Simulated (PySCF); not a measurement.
# Ions at one geometry of ThH4

PySCF 2.14.0, RKS PBE0, Th Stuttgart RSC 1997 with ECP60, H def2-SVP; non-relativistic Hamiltonian with scalar-relativistic core potentials where named; density fitting; no spin-orbit coupling; singlets restricted, open shells unrestricted. The geometry is relaxed for charge 0, singlet, vacuum:

```xyz
5

Th    0.0000    0.0000    0.0000
H     1.1907    1.1907    1.1907
H    -1.1907   -1.1907    1.1907
H     1.1907   -1.1907   -1.1907
H    -1.1907    1.1907   -1.1907
```

Energies count from the relaxed state; an electron taken off or put on is at rest in vacuum. Charges and spins are Mulliken's.

```json
{"state": "charge 0, singlet, vacuum", "energy (eV)": "0.00", "spin squared": "0.00", "charge on Th1 (e)": "0.63", "spin on Th1 (e)": "0.00", "dipole about the centre of mass (D)": "0.00"}
{"state": "charge -1, doublet, vacuum", "energy (eV)": "-0.08", "spin squared": "0.75", "charge on Th1 (e)": "-0.37", "spin on Th1 (e)": "1.15", "dipole about the centre of mass (D)": "0.00"}
```

Task: What does the state charge +1, doublet, vacuum give?

Result: energy (eV) 9.69, spin squared 0.77, charge on Th1 (e) 1.09, spin on Th1 (e) 0.16, dipole about the centre of mass (D) 0.00.

With an electron taken off (doublet) the charges change, summed by element, by Th +0.46 e, H +0.54 e. The vertical ionisation energy is 9.69 eV, against −ε(HOMO) = 7.67 eV of the relaxed state. The level lies 2.0 eV too high, as is usual for semilocal functionals and global hybrids, which keep a self-interaction error.

With an electron put on (doublet) the charges change, summed by element, by Th -1.00 e, H +0.00 e. The vertical electron affinity is 0.08 eV, against −ε(LUMO) = 1.70 eV of the relaxed state. The basis has no diffuse functions, which an added electron needs. The added electron's level lies above zero.

Open shells may have lower solutions than those found.

No other spin state of this charge was computed.

Run times: 4 timed runs behind this (inputs of 5 atoms) needed 3 to 11 s of wall time each, on 2 threads of Intel Xeon 6975P-C (Granite Rapids). The hosts were shared, so the times are rough.
